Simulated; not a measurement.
Results at the PBE0-D4/def2-TZVP geometry: HOMO–LUMO gap (PBE/def2-TZVPP) 7.13 eV; LUMO energy (B3LYP/def2-TZVPP) 0.47 eV; HOMO energy (PBE0/def2-TZVPP) -8.44 eV.

Task: Which molecule gave them?
A. `C[NH][Ge]([O]C)([O]C)[O]C`
B. `[OH][GeH]([OH])[SiH3]`
C. `N#[C][GeH]([F])[F]`
D. `[CH3][Ge]([CH3])([CH3])[F]`

Result: D. The others give `C[NH][Ge]([O]C)([O]C)[O]C`: 5.01, 0.14, -6.98; `[OH][GeH]([OH])[SiH3]`: 5.44, -0.61, -7.93; `N#[C][GeH]([F])[F]`: 6.60, -1.80, -10.76.

B3LYP here is the variant with VWN-RPA as its local correlation; programs differ in this.

Wall-clock times of runs on species here: PBE0-D4/def2-TZVP vibrational analysis (2 runs), 80 s to 3.9 min each. They ran on 4 threads of Arm Neoverse V2 or Intel Xeon Platinum 8488C. Shared hosts; development build.
